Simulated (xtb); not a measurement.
C₂H₅S (SMILES C[CH-]S), charge -1, singlet, from a rough starting geometry.

Input for xtb:
```
$ xtb mol.xyz --gfn 2 --chrg -1 --opt vtight --json

# file mol.xyz
8

C      1.05213941     0.20876546     0.07446987
C     -0.54912272     0.43815547     0.15110999
S     -1.25684552    -1.26710698     0.09140960
H     -2.55588631    -0.83892044     0.11107536
H     -0.85123636     0.92734291    -0.76008496
H      1.46541737     1.23625258     0.11336237
H      1.37776077    -0.25590259     0.96830854
H      1.33708209    -0.29867197    -0.81573292
```

### Question
Predict the total energy at the end of the optimisation from GFN2-xTB in xtb.

### Answer
-10.1975 Eh

### Question
What is the computed HOMO-LUMO gap (GFN2-xTB)?

### Answer
3.50 eV
